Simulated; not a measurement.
The input (input.yaml):

```yaml
crystal:
  periodic: [false, false, false]
  atoms:
    - { symbol: Hf, position_ang: [0.0, 0.0, 0.0] }
    - { symbol: F, position_ang: [0.0, 0.0, 2.33] }
    - { symbol: F, position_ang: [1.8671, 0.0, -0.6593] }
    - { symbol: F, position_ang: [-0.9326, 1.6157, -0.6593] }
    - { symbol: F, position_ang: [-0.9326, -1.6157, -0.6593] }
    - { symbol: Br, position_ang: [-2.847, 0.0, 0.946] }
    - { symbol: H, position_ang: [-1.2875, 0.0, 2.203] }
basis:
  gaussian: { orbitals: def2-SVP }
hamiltonian:
  xc: { name: BHLYP }
  dispersion: d4
relax:
  f_tol: 0.15
  max_steps: 25
  restrain:
    - { distance: [0, 5], at: 3.9, k: 30.0 }
    - { distance: [6, 1], at: 2.12, k: 30.0 }
    - { distance: [0, 1], at: 1.98, k: 30.0 }
    - { distance: [6, 5], at: 1.55, k: 30.0 }
```

Run as:

```bash
$ dft run input.yaml --threads 4 --pin off --max-ram 5120MiB --backend cpu --events-out ev --progress --plain --runs-dir out
```

Hardware: 4 threads of AMD EPYC 7R43 64-Core Processor (Zen 3), with other jobs on the host.

Problem. Roughly how long does this run take, and how much memory?

Solution. 21 s, with a peak of 0.35 GiB, for 8 ionic steps.
